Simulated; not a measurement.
Species: Mt. Configuration: [Rn] 5f14 6d7 7s2 (a chosen configuration; the ground configuration is not known).

All-electron calculation, scalar-relativistic Kohn-Sham, MS2 meta-GGA, spin-polarised, spherical densities, finite nucleus; open shells are filled with parallel spins first (spin-orbit coupling, left out, can overturn this in heavy ions); meta-GGA in the generalised Kohn-Sham scheme; Fermi nuclear charge, rms radius 6.02 fm (estimated from 0.836 A^(1/3) + 0.57 fm). Program: a radial shooting solver on a logarithmic mesh with Libxc functionals.

Energy parts (hartree):
total: -43588.9921
kinetic: 56385.1002
electron-nucleus: -115003.1179
Hartree: 15673.8174
exchange-correlation: -644.7918

Orbitals (lengths in bohr, moments of r in powers of bohr; r(max) is where P^2 peaks):
| orbital | occ. | eigenvalue (hartree) | r(max) |
|---|---|---|---|
| 1s down | 1 | -6562.023 | 0.005664 |
| 1s up | 1 | -6562.023 | 0.005664 |
| 2s up | 1 | -1318.516 | 0.03616 |
| 2s down | 1 | -1318.514 | 0.03616 |
| 2p up | 3 | -1009.467 | 0.03305 |
| 2p down | 3 | -1009.465 | 0.03305 |
| 3s up | 1 | -350.6575 | 0.1042 |
| 3s down | 1 | -350.6573 | 0.1042 |
| 3p up | 3 | -267.7821 | 0.1119 |
| 3p down | 3 | -267.7815 | 0.1119 |
| 3d up | 5 | -214.4418 | 0.09258 |
| 3d down | 5 | -214.4398 | 0.09258 |
| 4s up | 1 | -98.53530 | 0.2311 |
| 4s down | 1 | -98.53207 | 0.2311 |
| 4p up | 3 | -71.67442 | 0.2562 |
| 4p down | 3 | -71.67199 | 0.2562 |
| 4d up | 5 | -51.31264 | 0.2589 |
| 4d down | 5 | -51.30968 | 0.2589 |
| 4f up | 7 | -32.00780 | 0.2190 |
| 4f down | 7 | -32.00498 | 0.2190 |
| 5s up | 1 | -24.63229 | 0.4626 |
| 5s down | 1 | -24.62386 | 0.4626 |
| 5p up | 3 | -15.82163 | 0.5265 |
| 5p down | 3 | -15.81439 | 0.5266 |
| 5d up | 5 | -8.52403 | 0.5804 |
| 5d down | 5 | -8.51763 | 0.5805 |
| 6s up | 1 | -4.11124 | 0.9334 |
| 6s down | 1 | -4.08484 | 0.9320 |
| 6p up | 3 | -1.87875 | 1.136 |
| 5f up | 7 | -1.83974 | 0.6541 |
| 6p down | 3 | -1.83172 | 1.132 |
| 5f down | 7 | -1.82739 | 0.6538 |
| 7s up | 1 | -0.31497 | 2.265 |
| 7s down | 1 | -0.27260 | 2.294 |
| 6d up | 5 | -0.24203 | 1.537 |
| 6d down | 2 | -0.18549 | 1.532 |

The highest occupied level is 6d down at -5.047 eV. Summed over all electrons, <r^2> = 81.72 bohr^2, which gives a Langevin (diamagnetic) susceptibility term of -64.7 x 10^-6 cm^3/mol. The density falls to 0.001 e/bohr^3 at r = 4.53 bohr. Spin moment in Bohr magnetons: 3.

The calculation behind this took 0.41 s (wall time) on one thread (processor not recorded).
